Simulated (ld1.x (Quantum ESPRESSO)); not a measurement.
# BLYP PAW dataset for H (Z = 1), scalar-relativistic all-electron reference.

```
Element                 : hydrogen (H)
Generator               : ld1.x (Quantum ESPRESSO) 7.5
Type                    : PAW
Functional              : BLYP
Relativity              : scalar-relativistic
Frozen core             : none
Valence charge          : 1
Reference configuration : 1s1
Partial waves           : 1s (bound): rcut 1.00, rcutus 1.10 bohr; 1s channel at 0.65 Ry: rcut 1.00, rcutus 1.10 bohr; 2p channel at 0.2 Ry: rcut 0.80, rcutus 0.95 bohr; 2p channel at 0.8 Ry: rcut 0.80, rcutus 0.95 bohr
Local potential         : all-electron potential smoothed inside 0.95 bohr (lloc = -1)
Core correction         : none
Augmentation charge     : BG, radius 0.70 bohr
```

All-electron outer shells of the reference configuration (BLYP, scalar-relativistic, ld1.x):

```json
{"shell": "1s", "level (eV)": "-6.53", "outermost node (bohr)": "–", "outermost maximum (bohr)": "1.01"}
```

Question: Does the generator finish with these settings?

Answer: Yes, a potential is produced and its reference levels are reproduced.

Question: Estimate the cutoffs (Ry, on a coarse ladder) from which the occupation-weighted sum of valence levels, in a spherical-Bessel basis at the reference potential, stays within 10 and 1 mRy of its value at 400 Ry.

Answer: 18 Ry and 30 Ry.

Question: What does a ghost test show?

Answer: No extra level below or beside the all-electron valence levels (s, p, d, f tested).

Question: Is the overlap operator S = 1 + Σ q|β⟩⟨β| positive definite (Bessel basis up to 400 Ry)?

Answer: Yes: its lowest eigenvalue is 0.99 (s channel).

The calculation behind this needed 0.53 s of wall time on one thread (processor not recorded).
